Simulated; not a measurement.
The gradient vanishes at this geometry of C2H8Ga2 (point group C2v, two hydrogens bridging the Ga atoms), reached from a distorted start meant as open-chain H2Ga–CH2–CH2–GaH2.

```xyz
12

Ga     0.0329     0.5947     1.4344
C      1.0256     0.7352    -0.2884
C      0.3014    -0.2410    -1.2356
Ga    -1.1662    -1.0171    -0.1324
H      2.0762     0.4698    -0.1511
H      1.0038     1.7611    -0.6627
H     -0.0355     1.1192     2.9007
H     -0.1613    -1.1780     1.3354
H      0.9662    -1.0273    -1.5999
H     -0.1030     0.2652    -2.1149
H     -2.3652    -2.0131    -0.1440
H     -1.5747     0.5312     0.6584
```
Charge 0, spin multiplicity 1.

Minimum or saddle, according to PBE0/def2-TZVP, restricted?

Minimum. Modes (cm⁻¹): 60, 252, 310, 393, 453, 492, 525, 580, 595, 621, 666, 708 (the lowest ones). The intended structure (SMILES [GaH2][CH2][CH2][GaH2]) lies 16.1 kcal/mol higher at this level.
